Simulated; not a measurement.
bifluoride (F2H), SMILES F.[F-] (of its parts, which are bonded in the computed structure), charge -1, multiplicity 1.

Geometry: B3LYP-D3(BJ)/def2-TZVPD.

Two levels are set side by side: PBE/def2-TZVPD and PBE0/def2-TZVPD. Energy differences of separate SCF runs at the same geometry; the states with an electron removed or added have multiplicity 2. Differences are taken from unrounded values.

| quantity | PBE0 |
|---|---|
| vertical ionisation energy (eV) | 5.84 |
| vertical singlet–triplet gap (eV) | 7.90 |

Task: What does PBE give, and how far is it from PBE0? (Estimate from the structure and the level; the computed values follow.)

Result: 
| quantity | PBE | PBE minus PBE0 |
|---|---|---|
| vertical ionisation energy (eV) | 5.41 | -0.43 |
| vertical singlet–triplet gap (eV) | 7.39 | -0.51 |
